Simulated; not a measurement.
Q: Spin polarisation of the 5f6 shell in Pu+. Start: [Rn] 5f(up 3, down 3) 7s(up 0.5, down 0.5); electrons of 5f are moved from spin down to spin up, other shells keep equal spins. All-electron calculation, non-relativistic Kohn-Sham, PBE, spin-polarised, spherical densities, point nucleus. Program: a radial shooting solver on a logarithmic mesh with Libxc functionals. Estimate the energy gained and the exchange splitting at a moment of 6 Bohr magnetons.

A: At moment 6 the spin-polarisation energy is -5.215 eV and the 5f exchange splitting 3.483 eV, that is 0.581 eV per Bohr magneton; E = -I m^2/4 would give I = 0.579 eV.

Run times: of two timed runs behind this, the shorter took 0.25 s of wall time and the longer 0.27 s, on one thread (processor not recorded).
